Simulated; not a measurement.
Pa IV, 88 electrons, occupied as [Xe] 4f14 5d10 5f2 6s1.75 6p6 7s0.25 (fractional occupations, a model configuration). Method: scalar-relativistic Kohn-Sham, B86b exchange with PBE correlation, spin-unpolarised, spherical densities, finite nucleus; Fermi nuclear charge, rms radius 5.6995 fm; computed with a radial shooting solver on a logarithmic mesh with Libxc functionals.

Local quantities along the radius. ELF = 1/(1 + alpha^2) is the electron localisation function; alpha = (tau - tau_W)/tau_unif compares the Pauli kinetic energy density with that of the uniform gas. tau is taken from the large components.

```
   r/bohr * ELF (the largest magnitude, 1, reaches the edge; | marks zero)
0.0007623 |                                                      *
  0.00105 |                                                      *
 0.001434 |                                                      *
 0.001975 |                                                      *
  0.00272 |                                                      *
 0.003745 |                                                      *
 0.005158 |                                                      *
 0.007047 |                                                    *
 0.009704 |                                                *
  0.01336 |                                *
   0.0184 |                  *
  0.02534 |                       *
   0.0349 |                                     *
  0.04768 |                                      *
  0.06566 |                      *
  0.09043 |                       *
   0.1245 |                                      *
   0.1715 |                        *
   0.2343 |                     *
   0.3226 |                                      *
   0.4443 |                        *
   0.6119 |                      *
   0.8427 |                                  *
    1.151 |                   *
    1.585 |                             *
    2.183 |                               *
    3.007 |      *
     4.14 |*
    5.656 |*
     7.79 *
```

On this mesh the ELF has minima near r = 0.018, 0.077, 0.20, 0.52, 1.2 bohr, which separate the shells, and maxima near 0.041 (0.74), 0.12 (0.70), 0.32 (0.72), 0.84 (0.64), 1.9 (0.63).

Timing: the run behind this took 0.18 s of wall time on one thread (processor not recorded).
